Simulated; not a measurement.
Consider the substitution at a C–Si bond: `CO[SiH](C#N)OC` + NH₃ → `N#CN` + `CO[SiH2]OC`.

Calculated with an electronic-structure code (gas phase, PBE0-D4/def2-TZVP geometries, no zero-point term in ΔE). CBS: MP2 limit from def2 TZ/QZ plus the TZ coupled-cluster correction, frozen cores. This one scheme is used for every species. Functionals use def2-TZVPP. B3LYP here is the variant with VWN-RPA as its local correlation; programs differ in this. One conformer a species, not always the lowest.

CCSD(T)/CBS gives +93.4 kJ/mol.

Question: Another level gave +76.8 kJ/mol. Which?
A. B3LYP-D4/def2-TZVPP
B. ωB97M-V/def2-TZVPP
C. PBE-D4/def2-TZVPP
D. CCSD/def2-TZVPP

Answer: A. B3LYP-D4 76.8, PBE-D4 67.2, ωB97M-V 83.2, CCSD/def2-TZVPP 89.2 kJ/mol.

Largest T1 diagnostic among the species: 0.014.

The D4 term adds +4.2 kJ/mol with B3LYP and +2.6 kJ/mol with PBE0; it sums over pairs of atoms, weighted by their polarisabilities, and B3LYP, whose exchange is more repulsive, gets the larger term. In def2-TZVPP, CCSD(T) changes the Hartree–Fock value by +8.2 kJ/mol (the triples alone add +0.7 kJ/mol) and MP2 changes it by +11.3 kJ/mol.

CCSD(T)/CBS has its own doubt, a few kJ/mol and more with outer-core shells, so smaller differences from it don't rank the levels.

Wall times of runs on species here: PBE0-D4/def2-TZVP relaxation (4 runs), 2.4 to 53 s each. They ran on 2 to 4 threads of various AMD EPYC, Arm Neoverse and Intel Xeon processors, plus one NVIDIA H100 GPU for one of the runs. Shared hosts and GPUs; development build.
